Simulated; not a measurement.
Consider the formal exchange of groups at a Zn–O bond: `FC(F)[O][ZnH]` + `CSC` → `CS[CH2][ZnH]` + `OC(F)F`.

Program: an electronic-structure code. Geometries: PBE0-D4/def2-TZVP. ΔE: electronic, gas phase. CCSD(T)/CBS adds triple-zeta CCSD(T) − MP2 to the extrapolated MP2 energy (def2 sets, frozen cores). DFT in def2-TZVPP. B3LYP here is the variant with VWN-RPA as its local correlation; programs differ in this. Scalar relativity is left out up to krypton. Each species was taken in one conformer, which may not be the lowest.

| level | ΔE (kcal/mol) | difference from CCSD(T)/CBS |
| --- | --- | --- |
| revPBE-D4 | 20.6 | -2.1 |
| BLYP-D4 | 22.7 | 0.0 |
| BHLYP-D4 | 24.4 | 1.7 |
| B3LYP | 24.1 | 1.4 |
| r2SCANh | 22.9 | 0.2 |
| HF/def2-SVP | 29.1 | 6.4 |
| MP2/def2-SVP | 25.6 | 2.9 |
| CCSD/def2-SVP | 26.4 | 3.7 |
| CCSD/def2-TZVPP | 23.8 | 1.1 |
| MP2/CBS(def2) | 22.0 | -0.7 |
| CCSD(T)/CBS | 22.7 | 0 |

Largest T1 diagnostic among the species: 0.015.

In def2-TZVPP, CCSD(T) changes the Hartree–Fock value by −5.2 kcal/mol (the triples alone add −0.8 kcal/mol) and MP2 by −5.9 kcal/mol. From BLYP to BHLYP (50 % exact exchange), in def2-TZVPP and without D4, ΔE moves by +1.5 kcal/mol.

Wall-clock times of runs on species here (6 to 10 atoms): BLYP-D4/def2-TZVPP single point (4 runs), 1.3 to 2.9 s each; PBE0-D4/def2-TZVP vibrational analysis (4 runs), 39 s to 2.5 min each. They ran on 2 to 4 threads of Arm Neoverse N1 (where recorded). Some hosts were shared, and the program was a development build.
